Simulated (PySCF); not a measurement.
These are PySCF 2.14.0 with PBE-D3(BJ)/def2-TZVP // PBE0-D3(BJ)/def2-SVP values and carry that method's errors. All species are isolated molecules in the gas phase. One relaxed conformer stands for a flexible species; it need not be the lowest. Excitations are Tamm–Dancoff values on a coarser integration grid. The basis has no diffuse functions, so Rydberg states are missing or too high.

Reference species (SMILES): `C[N](C)[In]([N](C)C)[N](C)C` (neutral, multiplicity 1).

The T1 excitation (TDA) is 2.62 eV and the HOMO is -4.39 eV. The S1 excitation (TDA) is 2.94 eV.

After one change: the T1 excitation (TDA) decreases by 0.38 eV; the HOMO falls by 0.32 eV; the S1 excitation (TDA) drops by 0.40 eV.

Task: Name the change that produced these shifts. The new species is one of these.
A) `[I][In]([I])[I]`
B) `C[N](C)[In]([I])[I]` (C–N–In–I torsion 180°)
C) `C[N](C)[In]([I])[N](C)C` (C–N–In–I torsion -178°, I–In–N–C torsion 2°)

Result: C, `C[N](C)[In]([I])[N](C)C` (C–N–In–I torsion -178°, I–In–N–C torsion 2°)
